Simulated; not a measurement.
Q: The mean radii <r> (bohr) of the occupied orbitals of an atom or ion are listed with their occupations. Calculated with a radial shooting solver on a logarithmic mesh with Libxc functionals: scalar-relativistic Kohn-Sham, r2SCAN, spin-polarised, spherical densities, finite nucleus; meta-GGA in the generalised Kohn-Sham scheme; Fermi nuclear charge, rms radius of each element as measured or else 0.836 A^(1/3) + 0.57 fm.

orbital  occ.      <r>
1s up       1  0.01410
1s down     1  0.01410
2s up       1  0.05921
2s down     1  0.05920
2p up       3  0.05485
2p down     3  0.05484
3s up       1   0.1513
3s down     1   0.1513
3p up       3   0.1545
3p down     3   0.1545
3d up       5   0.1401
3d down     5   0.1401
4s up       1   0.3080
4s down     1   0.3082
4p up       3   0.3223
4p down     3   0.3228
4d up       5   0.3214
4d down     1   0.3217

Name the element and its charge. Open shells, if any, are filled with parallel spins first.

A: Z = 90, thorium, charge +48: Th48+ in [Kr] 4d6. The 1s radius gives Z: for a bare nucleus <r> = (2 gamma + 1)/(2Z) with gamma = sqrt(1 - (Z/c)^2), 0.01393 bohr for Z = 90, and screening makes it slightly larger (0.01410 here). The occupations add up to 42, and the charge is Z minus that.

The calculation behind this took 0.11 s on one thread (processor not recorded).
